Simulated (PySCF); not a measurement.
# Computed vibrations of [Yb(C4H4)2]−

[Yb(C4H4)2]− (singlet in the valence; each metal's 4f electrons, 13 of them, lie in its core potential, out of spins and levels). PySCF 2.14.0, RKS BP86, Yb lcecp-1-SVP with ECP59, C def2-SVP, H def2-SVP; non-relativistic Hamiltonian with scalar-relativistic core potentials where named; density fitting; no spin-orbit coupling. Central differences of gradients.

```xyz
17

Yb    0.0000    0.0000    0.0000
C     1.0038    0.2745    2.2876
C    -0.2745    1.0038    2.2876
C    -1.0038   -0.2745    2.2876
C     0.2745   -1.0038    2.2876
H     2.0534    0.5616    2.4557
H    -0.5616    2.0534    2.4557
H    -2.0534   -0.5616    2.4557
H     0.5616   -2.0534    2.4557
C     1.0038   -0.2745   -2.2876
C    -0.2745   -1.0038   -2.2876
C    -1.0038    0.2745   -2.2876
C     0.2745    1.0038   -2.2876
H     2.0534   -0.5616   -2.4557
H    -0.5616   -2.0534   -2.4557
H    -2.0534    0.5616   -2.4557
H     0.5616    2.0534   -2.4557
```

Run from Python with OMP_NUM_THREADS=4. Where DIIS fails, smearing, a level shift and second-order steps follow.
It took 110 s on 4 threads of Arm Neoverse V2 (shared host).

(1) What are the harmonic wavenumbers and infrared intensities?

(2) Is this a minimum?

An lcecp potential fixes the number of 4f electrons, so in runs with it no electron can move into or out of that shell.

Results:

(1) Modes are labelled in D4; negative numbers are unstable modes, those under 60 cm⁻¹ near the noise; a finer grid moves soft modes by up to 10 cm⁻¹.
```csv
cm⁻¹,km/mol,symmetry
-219,–,e
-219,–,e
-190,–,e
-190,–,e
-28,–,e
-28,–,e
-16,–,a1
288,0.0,a1
313,52.7,a2
337,5.7,e
337,5.7,e
341,66.5,e
341,66.5,e
570,0.0,b2
575,0.0,b1
654,390.5,a2
662,0.0,a1
701,0.0,b2
707,0.0,b1
870,8.7,e
870,8.7,e
874,91.0,e
874,91.0,e
914,0.0,b2
915,0.0,b1
917,0.0,b2
918,0.0,b1
1112,0.0,a2
1112,0.0,a1
1192,0.0,b1
1194,0.0,b2
1206,4.9,a2
1210,0.0,a1
1267,1.3,e
1267,1.3,e
1268,42.8,e
1268,42.8,e
3097,0.0,b2
3097,0.0,b1
3110,27.9,e
3110,27.9,e
3111,0.3,e
3111,0.3,e
3138,13.1,a2
3138,0.0,a1
```

(2) No: 6 unstable (and 1 more above −25 cm⁻¹, within the noise); the lowest moves the atoms so:
```
Yb  -0.01  0.00  0.00
C   -0.01  0.04  0.03
C    0.01 -0.01  0.15
C   -0.01  0.04 -0.03
C    0.01 -0.01 -0.15
H    0.01  0.03 -0.05
H   -0.01  0.09 -0.46
H    0.01  0.03  0.05
H   -0.01  0.09  0.46
C   -0.01  0.00 -0.15
C    0.04  0.00 -0.04
C   -0.01  0.00  0.15
C    0.04  0.00  0.04
H    0.08 -0.03  0.44
H    0.02 -0.03  0.16
H    0.08 -0.03 -0.44
H    0.02 -0.03 -0.16
```
